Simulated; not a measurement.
Nudged elastic band run: C₂H₈B₂N₂O

input.yaml

```yaml
crystal:
  periodic: [false, false, false]
  atoms:
    - { symbol: "N", position_ang: [-1.130862, -1.863941, 0.47359] }
    - { symbol: B, position_ang: [-0.47572, -0.672011, 0.150475] }
    - { symbol: C, position_ang: [1.108318, -0.606812, 0.140874] }
    - { symbol: "N", position_ang: [1.573424, 0.74165, -0.116404] }
    - { symbol: B, position_ang: [0.760158, 1.861413, -0.3654] }
    - { symbol: O, position_ang: [-0.603561, 1.824699, -0.414519] }
    - { symbol: C, position_ang: [-1.326849, 0.611755, -0.232595] }
    - { symbol: H, position_ang: [-0.645075, -2.716917, 0.709934] }
    - { symbol: H, position_ang: [-2.135685, -1.960809, 0.493119] }
    - { symbol: H, position_ang: [1.490899, -1.309272, -0.620104] }
    - { symbol: H, position_ang: [1.497069, -0.979958, 1.103212] }
    - { symbol: H, position_ang: [2.573949, 0.8717, -0.108347] }
    - { symbol: H, position_ang: [1.275898, 2.930841, -0.550458] }
    - { symbol: H, position_ang: [-1.885064, 0.414673, -1.16279] }
    - { symbol: H, position_ang: [-2.098998, 0.802287, 0.528812] }
basis:
  gaussian: { orbitals: "6-31G*" }
hamiltonian:
  xc: pbe0
neb:
  order_check: false
  images: 7
  f_tol: 0.03
  max_iterations: 37
  final_atoms:
    - { symbol: "N", position_ang: [-0.96798016, -1.77308199, 0.88370229] }
    - { symbol: B, position_ang: [-0.4032226, -0.72429411, 0.0543709] }
    - { symbol: C, position_ang: [1.08703868, -0.69419994, -0.4683216] }
    - { symbol: "N", position_ang: [0.75392288, 0.40519818, 0.44849288] }
    - { symbol: B, position_ang: [0.37385328, 1.77720161, -0.15186055] }
    - { symbol: O, position_ang: [-0.93272408, 1.43330968, -0.945949] }
    - { symbol: C, position_ang: [-1.29726375, 0.23834134, -0.81655701] }
    - { symbol: H, position_ang: [-0.35737554, -2.50694963, 1.21123789] }
    - { symbol: H, position_ang: [-1.6479281, -1.53322461, 1.59128684] }
    - { symbol: H, position_ang: [1.39411729, -0.3517932, -1.45535817] }
    - { symbol: H, position_ang: [1.77060122, -1.42791931, -0.04165806] }
    - { symbol: H, position_ang: [1.18168347, 0.36917261, 1.36460597] }
    - { symbol: H, position_ang: [1.16233701, 2.17298359, -0.98018766] }
    - { symbol: H, position_ang: [0.07492167, 2.57886056, 0.70107985] }
    - { symbol: H, position_ang: [-2.21408028, -0.01430679, -1.36548554] }
  initial_path:
    images:
      - { positions_ang: [[-1.130862, -1.863941, 0.47359], [-0.47572, -0.672011, 0.150475], [1.108318, -0.606812, 0.140874], [1.573424, 0.74165, -0.116404], [0.760158, 1.861413, -0.3654], [-0.603561, 1.824699, -0.414519], [-1.326849, 0.611755, -0.232595], [-0.645075, -2.716917, 0.709934], [-2.135685, -1.960809, 0.493119], [1.490899, -1.309272, -0.620104], [1.497069, -0.979958, 1.103212], [2.573949, 0.8717, -0.108347], [1.275898, 2.930841, -0.550458], [-1.885064, 0.414673, -1.16279], [-2.098998, 0.802287, 0.528812]] }
      - { positions_ang: [[-1.14593528, -1.86338533, 0.56400068], [-0.49569247, -0.70353988, 0.09537371], [1.08665966, -0.62524929, 0.06249909], [1.58692644, 0.72627354, -0.03976349], [0.73669568, 1.8361165, -0.38050934], [-0.64939986, 1.79892406, -0.3374945], [-1.3211384, 0.58523551, -0.3291997], [-0.72400242, -2.72382139, 0.64178242], [-1.80324237, -1.90253962, 0.8223768], [1.45892669, -1.21117393, -0.75888582], [1.49958118, -1.09411109, 0.96010457], [2.31168888, 0.84925189, 0.23109277], [1.20710408, 2.80344152, -0.74982252], [-1.59727814, 0.76776523, -1.07122041], [-2.17299268, 0.70611029, 0.31906475]] }
      - { positions_ang: [[-1.16100857, -1.86282967, 0.65441136], [-0.51566493, -0.73506877, 0.04027241], [1.06500132, -0.64368657, -0.01587581], [1.60042889, 0.71089708, 0.03687701], [0.71323335, 1.81082, -0.39561868], [-0.69523872, 1.77314912, -0.26047001], [-1.3154278, 0.55871602, -0.42580439], [-0.80292983, -2.73072578, 0.57363083], [-1.47079973, -1.84427023, 1.15163461], [1.42695438, -1.11307587, -0.89766764], [1.50209336, -1.20826418, 0.81699715], [2.04942876, 0.82680379, 0.57053254], [1.13831015, 2.67604204, -0.94918704], [-1.30949227, 1.12085746, -0.97965083], [-2.24698736, 0.60993357, 0.10931749]] }
      - { positions_ang: [[-1.17608185, -1.862274, 0.74482204], [-0.5356374, -0.76659765, -0.01482888], [1.04334299, -0.66212386, -0.09425072], [1.61393133, 0.69552062, 0.11351752], [0.68977103, 1.7855235, -0.41072802], [-0.74107758, 1.74737418, -0.18344551], [-1.30971719, 0.53219652, -0.52240909], [-0.88185725, -2.73763018, 0.50547925], [-1.1383571, -1.78600085, 1.48089241], [1.39498207, -1.0149778, -1.03644946], [1.50460554, -1.32241727, 0.67388972], [1.78716863, 0.80435568, 0.9099723], [1.06951623, 2.54864256, -1.14855156], [-1.02170641, 1.47394969, -0.88808124], [-2.32098205, 0.51375686, -0.10042976]] }
      - { positions_ang: [[-1.19115514, -1.86171834, 0.83523272], [-0.55560986, -0.79812653, -0.06993018], [1.02168465, -0.68056115, -0.17262562], [1.62743377, 0.68014416, 0.19015803], [0.66630871, 1.760227, -0.42583735], [-0.78691644, 1.72159924, -0.10642101], [-1.30400659, 0.50567703, -0.61901378], [-0.96078466, -2.74453457, 0.43732766], [-0.80591446, -1.72773146, 1.81015021], [1.36300976, -0.91687973, -1.17523128], [1.50711772, -1.43657036, 0.5307823], [1.52490851, 0.78190758, 1.24941207], [1.00072231, 2.42124307, -1.34791609], [-0.73392055, 1.82704192, -0.79651166], [-2.39497673, 0.41758015, -0.31017701]] }
      - { positions_ang: [[-1.13536139, -1.83955925, 0.84735011], [-0.51751304, -0.77966843, -0.03885491], [1.03802316, -0.68397085, -0.24654962], [1.40905605, 0.61140766, 0.25474174], [0.59319485, 1.76447065, -0.35734315], [-0.82336835, 1.64952685, -0.31630301], [-1.30232088, 0.43884311, -0.66839959], [-0.80993238, -2.68513833, 0.63080522], [-1.01641787, -1.67910475, 1.75543437], [1.37078664, -0.7756081, -1.24526301], [1.57298859, -1.4344076, 0.38767221], [1.43910225, 0.67872383, 1.27821055], [1.04112598, 2.3591782, -1.25598398], [-0.53170999, 2.01499658, -0.42211378], [-2.34975262, 0.30960842, -0.57400415]] }
      - { positions_ang: [[-1.07956765, -1.81740016, 0.8594675], [-0.47941623, -0.76121032, -0.00777964], [1.05436166, -0.68738054, -0.32047361], [1.19067832, 0.54267117, 0.31932545], [0.52008099, 1.76871431, -0.28884895], [-0.85982026, 1.57745446, -0.52618501], [-1.30063517, 0.37200918, -0.7177854], [-0.6590801, -2.6257421, 0.82428278], [-1.22692128, -1.63047803, 1.70071852], [1.37856352, -0.63433647, -1.31529473], [1.63885947, -1.43224484, 0.24456212], [1.35329599, 0.57554009, 1.30700902], [1.08152966, 2.29711333, -1.16405187], [-0.32949944, 2.20295124, -0.0477159], [-2.3045285, 0.20163668, -0.83783128]] }
      - { positions_ang: [[-1.0237739, -1.79524108, 0.87158489], [-0.44131941, -0.74275222, 0.02329563], [1.07070017, -0.69079024, -0.39439761], [0.9723006, 0.47393468, 0.38390917], [0.44696713, 1.77295796, -0.22035475], [-0.89627217, 1.50538207, -0.736067], [-1.29894946, 0.30517526, -0.7671712], [-0.50822782, -2.56634586, 1.01776033], [-1.43742469, -1.58185132, 1.64600268], [1.38634041, -0.49306484, -1.38532645], [1.70473034, -1.43008208, 0.10145203], [1.26748973, 0.47235635, 1.33580749], [1.12193334, 2.23504846, -1.07211977], [-0.12728888, 2.3909059, 0.32668197], [-2.25930439, 0.09366495, -1.10165841]] }
      - { positions_ang: [[-0.96798016, -1.77308199, 0.88370229], [-0.4032226, -0.72429411, 0.0543709], [1.08703868, -0.69419994, -0.4683216], [0.75392288, 0.40519818, 0.44849288], [0.37385328, 1.77720161, -0.15186055], [-0.93272408, 1.43330968, -0.945949], [-1.29726375, 0.23834134, -0.81655701], [-0.35737554, -2.50694963, 1.21123789], [-1.6479281, -1.53322461, 1.59128684], [1.39411729, -0.3517932, -1.45535817], [1.77060122, -1.42791931, -0.04165806], [1.18168347, 0.36917261, 1.36460597], [1.16233701, 2.17298359, -0.98018766], [0.07492167, 2.57886056, 0.70107985], [-2.21408028, -0.01430679, -1.36548554]] }
```

Launched with:

```bash
$ dft run input.yaml --threads 2 --pin off --max-ram 3072MiB --backend cpu --events-out ev --progress --plain --runs-dir out
```

Output, in part (warnings, iteration lines):

```
NEB end point (image 0): max|allowed force component| = 1.911e-2 eV/Å (the criterion of neb.relax_end_points is 1.000e-2)
NEB end point (image 8): max|allowed force component| = 1.673e-2 eV/Å (the criterion of neb.relax_end_points is 1.000e-2)
NEB iter   1: max|band force component| = 1.454e2 eV/Å  barrier→ = 37.1683 eV  barrier← = 35.0337 eV  Δτ_max = 0.2000 Å  (262 SCF iters)
NEB iter   2: max|band force component| = 4.455e1 eV/Å  barrier→ = 12.4730 eV  barrier← = 10.3383 eV  Δτ_max = 0.1976 Å  (288 SCF iters)
NEB iter   3: max|band force component| = 1.515e1 eV/Å  barrier→ = 10.0674 eV  barrier← = 7.9327 eV  Δτ_max = 0.1993 Å  (226 SCF iters)
NEB iter   4: max|band force component| = 7.944e0 eV/Å  barrier→ = 8.0546 eV  barrier← = 5.9200 eV  Δτ_max = 0.2000 Å  (218 SCF iters)
NEB iter   5: max|band force component| = 4.233e0 eV/Å  barrier→ = 6.7243 eV  barrier← = 4.5897 eV  Δτ_max = 0.1997 Å  (213 SCF iters)
NEB iter   6: max|band force component| = 1.927e0 eV/Å  barrier→ = 5.5059 eV  barrier← = 3.3713 eV  Δτ_max = 0.1988 Å  (215 SCF iters)
NEB iter   7: max|band force component| = 1.732e0 eV/Å  barrier→ = 5.1160 eV  barrier← = 2.9814 eV  Δτ_max = 0.2000 Å  (219 SCF iters)
NEB iter   8: max|band force component| = 2.369e0 eV/Å  barrier→ = 5.0165 eV  barrier← = 2.8818 eV  Δτ_max = 0.1006 Å  (230 SCF iters)
NEB iter   9: max|band force component| = 1.940e0 eV/Å  barrier→ = 4.6230 eV  barrier← = 2.4884 eV  Δτ_max = 0.1016 Å  (212 SCF iters)
NEB iter  10: max|band force component| = 1.770e0 eV/Å  barrier→ = 4.2817 eV  barrier← = 2.1471 eV  Δτ_max = 0.1016 Å  (211 SCF iters)
NEB iter  11: max|band force component| = 1.232e0 eV/Å  barrier→ = 3.9736 eV  barrier← = 1.8390 eV  Δτ_max = 0.1012 Å  (211 SCF iters)
NEB iter  12: max|band force component| = 1.034e0 eV/Å  barrier→ = 3.9975 eV  barrier← = 1.8628 eV  Δτ_max = 0.1997 Å  (212 SCF iters)
NEB iter  13: max|band force component| = 1.372e0 eV/Å  barrier→ = 4.0937 eV  barrier← = 1.9590 eV  Δτ_max = 0.2000 Å  (210 SCF iters)
NEB iter  14: max|band force component| = 1.828e0 eV/Å  barrier→ = 4.1946 eV  barrier← = 2.0600 eV  Δτ_max = 0.2000 Å  (212 SCF iters)
NEB iter  15: max|band force component| = 1.951e0 eV/Å  barrier→ = 4.4087 eV  barrier← = 2.2741 eV  Δτ_max = 0.2000 Å  (210 SCF iters)
NEB iter  16: max|band force component| = 1.545e0 eV/Å  barrier→ = 4.9665 eV  barrier← = 2.8318 eV  Δτ_max = 0.2000 Å  (222 SCF iters)
NEB iter  17: max|band force component| = 1.983e0 eV/Å  barrier→ = 5.6027 eV  barrier← = 3.4681 eV  Δτ_max = 0.2000 Å  (215 SCF iters)
NEB iter  18: max|band force component| = 2.118e0 eV/Å  barrier→ = 6.1786 eV  barrier← = 4.0440 eV  Δτ_max = 0.2000 Å  (217 SCF iters)
NEB iter  19: max|band force component| = 2.571e0 eV/Å  barrier→ = 6.2175 eV  barrier← = 4.0829 eV  Δτ_max = 0.1014 Å  (220 SCF iters)
NEB iter  20: max|band force component| = 3.414e0 eV/Å  barrier→ = 5.4670 eV  barrier← = 3.3324 eV  Δτ_max = 0.1003 Å  (218 SCF iters)
NEB iter  21: max|band force component| = 4.231e0 eV/Å  barrier→ = 4.8242 eV  barrier← = 2.6896 eV  Δτ_max = 0.2000 Å  (213 SCF iters)
NEB iter  22: max|band force component| = 3.477e0 eV/Å  barrier→ = 4.4488 eV  barrier← = 2.3142 eV  Δτ_max = 0.2000 Å  (222 SCF iters)
NEB iter  23: max|band force component| = 2.332e0 eV/Å  barrier→ = 4.8387 eV  barrier← = 2.7040 eV  Δτ_max = 0.2000 Å  (210 SCF iters)
NEB iter  24: max|band force component| = 3.721e0 eV/Å  barrier→ = 5.0711 eV  barrier← = 2.9365 eV  Δτ_max = 0.1010 Å  (224 SCF iters)
NEB iter  25: max|band force component| = 1.702e0 eV/Å  barrier→ = 4.7336 eV  barrier← = 2.5990 eV  Δτ_max = 0.2000 Å  (208 SCF iters)
NEB iter  26: max|band force component| = 3.117e0 eV/Å  barrier→ = 4.5468 eV  barrier← = 2.4121 eV  Δτ_max = 0.1042 Å  (224 SCF iters)
NEB iter  27: max|band force component| = 5.092e0 eV/Å  barrier→ = 4.4537 eV  barrier← = 2.3191 eV  Δτ_max = 0.0503 Å  (211 SCF iters)
NEB iter  28: max|band force component| = 3.576e0 eV/Å  barrier→ = 4.3375 eV  barrier← = 2.2029 eV  Δτ_max = 0.0513 Å  (207 SCF iters)
NEB iter  29: max|band force component| = 1.679e0 eV/Å  barrier→ = 4.3338 eV  barrier← = 2.1991 eV  Δτ_max = 0.1025 Å  (213 SCF iters)
NEB iter  30: max|band force component| = 1.523e0 eV/Å  barrier→ = 4.5759 eV  barrier← = 2.4412 eV  Δτ_max = 0.2000 Å  (207 SCF iters)
NEB iter  31: max|band force component| = 9.383e0 eV/Å  barrier→ = 4.9505 eV  barrier← = 2.8159 eV  Δτ_max = 0.1002 Å  (221 SCF iters)
NEB iter  32: max|band force component| = 2.778e0 eV/Å  barrier→ = 4.9965 eV  barrier← = 2.8619 eV  Δτ_max = 0.1993 Å  (210 SCF iters)
NEB iter  33: max|band force component| = 1.233e0 eV/Å  barrier→ = 5.1877 eV  barrier← = 3.0531 eV  Δτ_max = 0.1980 Å  (218 SCF iters)
NEB iter  34: max|band force component| = 3.157e0 eV/Å  barrier→ = 5.4930 eV  barrier← = 3.3584 eV  Δτ_max = 0.1017 Å  (214 SCF iters)
NEB iter  35: max|band force component| = 2.108e0 eV/Å  barrier→ = 5.6007 eV  barrier← = 3.4661 eV  Δτ_max = 0.1995 Å  (215 SCF iters)
NEB iter  36: max|band force component| = 2.494e0 eV/Å  barrier→ = 6.2008 eV  barrier← = 4.0662 eV  Δτ_max = 0.1982 Å  (217 SCF iters)
NEB iter  37: max|band force component| = 3.820e0 eV/Å  barrier→ = 6.1783 eV  barrier← = 4.0437 eV  Δτ_max = 0.1004 Å  (225 SCF iters)
Error: NEB band did not converge after 37 iterations: max|band force component| = 3.82e0 eV/Å (threshold 3.0e-2); raise `neb.max_iterations` in a new run, which can start from the last band evaluated (`neb.initial_path`, with `crystal.atoms` and `neb.final_atoms` set to its first and last images), …
```

It did not converge within its limit. The band didn't meet its force threshold, so its energies are provisional: the largest band force was still 3.82 eV/Å, and over the last iterations the top moved between 5.60 and 6.20 eV. Neighbouring images lie up to 3.3 Å apart, so the band is torn or far too coarse. The orbitals stay closed-shell, which can raise the energy where a bond breaks towards radicals; this wasn't checked here.

Final band (atoms are numbered from 1 in the order of the input):

```csv
image,path coordinate (Å),energy (eV),C7–H14 (Å),B2–N4 (Å),B5–H14 (Å)
0,0.00,0.00,1.10,2.50,3.12
1,2.53,0.64,1.09,2.44,2.50
2,5.07,1.03,1.09,2.49,2.39
3,7.60,0.48,1.11,2.50,2.05
4,10.14,5.36,2.10,2.41,1.91
5,12.74,6.18,3.12,2.84,1.92
6,15.96,2.68,3.77,2.59,1.10
7,19.23,2.91,3.05,2.50,1.24
8,22.49,2.13,3.11,1.66,1.21
```

Time of the run: 16 min on 2 threads of Intel(R) Xeon(R) Platinum 8375C CPU @ 2.90GHz (Ice Lake) (shared host), peak memory 0.35 GiB.
